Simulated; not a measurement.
Reactions of `N[SiH2]CCF`.

Isolated molecules relaxed with PBE0-D4/def2-TZVP; ΔE leaves out vibrations. CCSD(T)/CBS is the MP2 limit (def2-TZVPP, def2-QZVPP) plus CCSD(T) − MP2 in def2-TZVPP, frozen cores. This one scheme is used for every species. Functionals use def2-TZVPP. B3LYP here is the variant with VWN-RPA as its local correlation; programs differ in this. def2 core potentials past Kr. For In outer-core shells are correlated without core-valence functions, which leaves a few kJ/mol of doubt a bond. One conformer a species, not always the lowest. Close contacts that the SMILES don't draw, and that count in the energies: In···N 2.39 Å in `N[SiH2][NH][InH2]`.

| reaction | CCSD(T)/CBS(def2) (kJ/mol) |
| --- | --- |
| `N[SiH2]CCF` + `OBF` → `N[SiH2]OBF` + `CCF` | -114 |
| `N[SiH2]CCF` + `OCF` → `FCOCF` + `C[SiH2]N` | 8 |
| `N[SiH2]CCF` + acetaldehyde → `CC(=O)[SiH2]N` + `CCF` | 9 |
| `N[SiH2]CCF` + `[SiH3]S` → `N[SiH2]CS[SiH3]` + fluoromethane | ? |
| `N[SiH2]CCF` + `C=CS` → `C=CS[SiH2]N` + `CCF` | -76 |
| `N[SiH2]CCF` + `[NH2][InH2]` → `N[SiH2][NH][InH2]` + `CCF` | -109 |
| `N[SiH2]CCF` + `NBO` → `NBOCCF` + `N[SiH3]` | 84 |
| `N[SiH2]CCF` + `N[SiH2][SiH3]` → `FCN[SiH2][SiH3]` + `C[SiH2]N` | ? |
| `N[SiH2]CCF` + `CBS` → `N[SiH2]CBS` + `CCF` | -24 |
| `N[SiH2]CCF` + HCl → `FCCCl` + `N[SiH3]` | ? |

(1) Fill in the missing values. (Estimate.)

Largest T1 diagnostic: 0.016, for `[NH2][InH2]`.

Answers

(1) The program gave: `N[SiH2]CCF` + `[SiH3]S` → `N[SiH2]CS[SiH3]` + fluoromethane: +19.6 kJ/mol; `N[SiH2]CCF` + `N[SiH2][SiH3]` → `FCN[SiH2][SiH3]` + `C[SiH2]N`: -1.5 kJ/mol; `N[SiH2]CCF` + HCl → `FCCCl` + `N[SiH3]`: +62.4 kJ/mol.

Wall-clock times of runs on species here (2 to 14 atoms): PBE0-D4/def2-TZVPP single point (25 runs), 0.2 to 7.5 s each on 2 to 4 threads, plus one NVIDIA H100 GPU for one of the runs; PBE0-D4/def2-TZVP vibrational analysis (15 runs), 1.5 s to 4.5 min each on 2 to 4 threads. They ran on various AMD EPYC, Arm Neoverse and Intel Xeon processors (where recorded). Some hosts and some GPUs were shared, so the times are rough. The program was a development build.
